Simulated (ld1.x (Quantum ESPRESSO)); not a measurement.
## Li (Z = 3) PAW: all-electron and pseudo phase curves

Li, PAW, made with ld1.x (Quantum ESPRESSO) 7.5 (LDA (PZ), scalar-relativistic). Core [He], reference 2s0.5 2p0.5. Waves: 2s (bound): rcut 2.55, rcutus 3.10 bohr; 2s channel at 3.75 Ry: rcut 2.55, rcutus 3.10 bohr; 2p (bound): rcut 4.40, rcutus 4.65 bohr; 2p channel at 1.05 Ry: rcut 4.40, rcutus 4.65 bohr. Local part: all-electron potential smoothed inside 3.95 bohr (lloc = -1). Core correction: a·sin(br)/r model core, default radius (ld1.x builds one for every PAW set, though the input has nlcc=.false.). Augmentation charge: GAUSS, radius 2.90 bohr.

The phase is arctan(r·u′/u) with u = r·R(r), unwrapped; energies in Ry, scanned from -2 to 5 Ry. A pole is an energy at which the radial function vanishes at the test radius. The pseudo phase is shifted by a multiple of π to meet the all-electron one at the reference energy, and phase errors are pseudo minus all-electron; the curves can meet again beyond the range given. Levels narrower than the energy grid can be missing from the lists of poles.

Task: For each channel, where are the poles, and over which energies does the pseudopotential scatter like the atom?

Result:

```csv
channel,radius (bohr),reference energy (Ry),"poles, all-electron","poles, pseudo",unbroken range about the reference energy with phases within 0.05 rad,phase error 1 Ry above the reference energy (rad)
s,5.05,-0.23,"-0.05, 1.46, 3.89","-0.05, 1.49, 3.89",below 0.5,+0.042
p,5.05,-0.10,"0.12, 1.39, 3.50","0.13, 1.40, 4.20",below 2.0,+0.001
```

Phases in the s channel:

```
E (Ry)  all-electron  pseudo
 -2.00         1.421   1.421
 -1.52         1.395   1.395
 -1.04         1.345   1.346
 -0.56         1.181   1.181
 -0.08        -1.527  -1.526
  0.40        -2.059  -2.044
  0.88        -4.424  -4.402
  1.36        -4.687  -4.679
  1.84        -4.801  -4.793
  2.32        -5.064  -5.029
  2.80        -7.498  -7.474
  3.28        -7.767  -7.766
  3.76        -7.840  -7.840
  4.24        -7.891  -7.890
  4.72        -7.960  -7.954
```

Run time: the run behind this took 1.7 s on one thread (processor not recorded).
